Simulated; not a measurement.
Results of a calculation; reference values are marked as such.
The dubnium ion Db2+, 103 electrons, occupied as [Rn] 5f14 6d2 7p1 (not the ground configuration). Level of theory: Dirac Kohn-Sham, LDA (Slater exchange, Perdew-Wang correlation), spin-unpolarised, spherical densities, finite nucleus; open shells fill j = l - 1/2 first; Fermi nuclear charge, rms radius 5.96 fm (estimated from 0.836 A^(1/3) + 0.57 fm) (a radial shooting solver on a logarithmic mesh with Libxc functionals).

Spin-orbit splittings of the eigenvalues, e(l+1/2) - e(l-1/2), with zeta = 2 splitting/(2l+1) and mean radii in bohr:

shell  occ.  splitting (eV)  zeta (eV)  <r> j=l-1/2  <r> j=l+1/2
2p        6            7563       5042      0.03593      0.04810
3p        6            1801       1201       0.1112       0.1329
3d       10           331.8      132.7       0.1136       0.1197
4p        6           499.8      333.2       0.2532       0.2939
4d       10           85.87      34.35       0.2863       0.2976
4f       14           24.53      7.009       0.2782       0.2835
5p        6           135.9      90.62       0.5279       0.6119
5d       10           19.79      7.918       0.6596       0.6872
5f       14           3.348     0.9566       0.8871       0.9134
6p        6               ?          ?        1.217        1.477
6d        2           1.523     0.6091        2.082        2.208
7p        1           2.857      1.905        3.226        3.787

Estimate the 6p splitting.

Answer. 22.94 eV (zeta = 15.30 eV).

Time and hardware: the run behind this needed 0.29 s (wall time) on one thread (processor not recorded).
